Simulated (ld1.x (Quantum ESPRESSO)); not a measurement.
Building the PAW potential for Tm (PW91, scalar-relativistic).

Input for ld1.x (Quantum ESPRESSO) 7.5:

```
&input
   title='Tm', zed=69., rel=1, dft='PW91', iswitch=3,
   config='[Xe] 4f13 5d0 6s1.5 6p0.5',
   nld=4, rlderiv=3.90, eminld=-4.0, emaxld=5.0, deld=0.02
 /
 &inputp
   pseudotype=3, lpaw=.true., tm=.true., lloc=-1, rcloc=0.60,
   nlcc=.true., rcore=0.65,
   which_augfun='PSQ', rmatch_augfun=0.40,
   file_pseudopw='Tm.UPF', file_wfcaegen='ae.wfc', file_wfcncgen='nc.wfc', file_beta='beta', file_chi='chi', file_wfcusgen='us.wfc'
 /
8
6S  1  0   1.50   0.00  3.00  3.60  0.0
6S  1  0   0.00   0.60  3.00  3.60  0.0
5P  2  1   6.00   0.00  1.95  2.20  0.0
6P  3  1   0.50   0.00  1.95  2.20  0.0
5D  3  2   0.00   0.00  2.15  2.85  0.0
5D  3  2   0.00   1.05  2.15  2.85  0.0
4F  4  3  13.00   0.00  0.55  0.75  0.0
4F  4  3   0.00   2.45  0.55  0.75  0.0
 &test
   configts(1)='4f13 5p6 5d0 6s1.5 6p0.5'
 /
```

Command:

```bash
ld1.x < Tm.in > Tm.out
```

Output (shortened: banner, matrices, multipoles, cross overlaps and the repeated all-electron block are left out):

```
[... start of the log left out ...]
     s(5D/5D) =  1.000000  <r> =   3.4860  <r2> =   15.9576  r(max) =   2.0717
     s(6S/6S) =  1.000000  <r> =   3.9021  <r2> =   17.3843  r(max) =   3.2900
     s(6P/6P) =  1.000000  <r> =   5.7562  <r2> =   38.5825  r(max) =   4.6108

     ------------------------ End of All-electron run ------------------------

     --------------------- Generating PAW atomic setup --------------------

      Generating local potential from pseudized AE potential:
      Matching radius rcloc =   0.6000

      Local pseudo, rcloc= 0.601 Estimated cut-off energy=    68.26 Ry

      Computing core charge for nlcc:

       r > 0.66 : true rho core
       r < 0.66 : rho core = a sin(br)/r    a=  74.47  b=   3.88

      Integrated core pseudo-charge :  19.84
      Wfc-us  6S rcutus= 3.636  Estimated cut-off energy=     9.45 Ry
      Wfc-us  6S rcutus= 3.636  Estimated cut-off energy=     5.81 Ry
      Wfc-us  5P rcutus= 2.205  Estimated cut-off energy=    17.32 Ry
      Wfc-us  6P rcutus= 2.205  Estimated cut-off energy=    31.37 Ry
      Wfc-us  5D rcutus= 2.832  Estimated cut-off energy=    14.05 Ry
      Wfc-us  5D rcutus= 2.832  Estimated cut-off energy=    23.79 Ry
      Wfc-us  4F rcutus= 0.753  Estimated cut-off energy=   274.71 Ry
      Wfc-us  4F rcutus= 0.753  Estimated cut-off energy=   288.11 Ry

     Required augmentation: PSQ   radius:    0.400000

 %%%%%%%%%%%%%%%%%%%%%%%%%%%%%%%%%%%%%%%%%%%%%%%%%%%%%%%%%%%%%%%%%%%%%%%%%%%%%%
     Error in routine find_q (1):
     too many iterations
 %%%%%%%%%%%%%%%%%%%%%%%%%%%%%%%%%%%%%%%%%%%%%%%%%%%%%%%%%%%%%%%%%%%%%%%%%%%%%%

     stopping ...
```

The run stopped because no Bessel wave vectors were found for the pseudised augmentation function at its matching radius.

The run took about 0.3 s on one core of a shared server CPU.
